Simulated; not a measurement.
Reactions of `[SiH3][AlH][Br]`.

Computed with an electronic-structure code on PBE0-D4/def2-TZVP structures; ΔE is electronic, products minus reactants. CCSD(T)/CBS is the MP2 limit (def2-TZVPP, def2-QZVPP) plus CCSD(T) − MP2 in def2-TZVPP, frozen cores. This one scheme is used for every species. Double bonds are as drawn, so ΔE can hold a change between cis and trans. Functionals use def2-TZVPP. For Br outer-core shells are correlated without core-valence functions, which leaves a few kJ/mol of doubt a bond. Scalar relativity is left out up to krypton. One conformer a species, not always the lowest. Close contacts that the SMILES don't draw, and that count in the energies: N···B 1.76 Å in `B/C=[N]\[AlH][SiH3]`.

```csv
reaction,CCSD(T)/CBS(def2) (kcal/mol)
`[SiH3][AlH][Br]` + `[SiH3]S` → `[SiH3][AlH][S][SiH3]` + HBr,9.4
`[SiH3][AlH][Br]` + `BC=NB` → `B/C=[N]\[AlH][SiH3]` + `BBr`,20.8
`[SiH3][AlH][Br]` + `BrC1=C[SiH2]1` → `[Br][AlH][Br]` + `[SiH3]C1=C[SiH2]1`,-52.8
`[SiH3][AlH][Br]` + `N[SiH](N)N` → `N[SiH](N)N[SiH3]` + `[AlH2][Br]`,?
`[SiH3][AlH][Br]` + `CN[SiH2]Cl` → `[SiH3]N[SiH2]Cl` + `[CH3][AlH][Br]`,-31.5
`[SiH3][AlH][Br]` + `OC(O)(O)O` → `OC(O)(O)O[SiH3]` + `[AlH2][Br]`,?
`[SiH3][AlH][Br]` + `N=C1C[SiH2]1` → `[SiH3]/N=C1\C[SiH2]1` + `[AlH2][Br]`,-6.0
`[SiH3][AlH][Br]` + `C=N` → `C=[N][AlH][SiH3]` + HBr,21.4
```

(1) Fill in the missing values. (Best estimate.)

Largest T1 diagnostic: 0.017, for `BC=NB`.

## Answers

(1) The program gave: `[SiH3][AlH][Br]` + `N[SiH](N)N` → `N[SiH](N)N[SiH3]` + `[AlH2][Br]`: -11.1 kcal/mol; `[SiH3][AlH][Br]` + `OC(O)(O)O` → `OC(O)(O)O[SiH3]` + `[AlH2][Br]`: -17.2 kcal/mol.

Wall times of runs on species here (2 to 14 atoms): PBE0-D4/def2-TZVPP single point (22 runs), 0.5 to 4.7 s each; MP2/def2-QZVPP single point (17 runs), 5.5 to 47 s each; PBE0-D4/def2-TZVP relaxation (22 runs), 2.5 s to 3.9 min each; PBE0-D4/def2-TZVP vibrational analysis (18 runs), 3.5 s to 2.5 min each. They ran on 2 to 4 threads of various AMD EPYC, Arm Neoverse and Intel Xeon processors (where recorded). Some hosts were shared with other jobs. The program was a development build.
